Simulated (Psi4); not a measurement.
Here is a job for Psi4.
```
memory 2 GB

molecule mol {
0 2
C    -0.000000   -0.000000   -0.468661
C     0.000000    0.000000    0.723271
H    -0.000000   -0.000000   -1.527659
}

set {
  basis 6-311g**
  reference uhf
  freeze_core true
  mp2_type conv
  scf_type pk
  puream true
  d_convergence 1e-8
}

energy('ccsd(t)')
print_variables()
```

Q: Give the SCF-reference <S^2> at the level CCSD(T)/6-311G** (Psi4).

A: 1.090

Q: Predict the number of basis functions from CCSD(T)/6-311G**.

A: 42

Q: What MP2 correlation energy does CCSD(T)/6-311G** give?

A: -0.2095 Eh

Q: Predict the total energy from CCSD(T)/6-311G**.

A: -76.4233 Eh

Q: What coupled-cluster correlation energy (without the perturbative part) does CCSD(T)/6-311G** give?

A: -0.2430 Eh

These values belong to the state on which the SCF converged, which isn't shown to be the lowest.
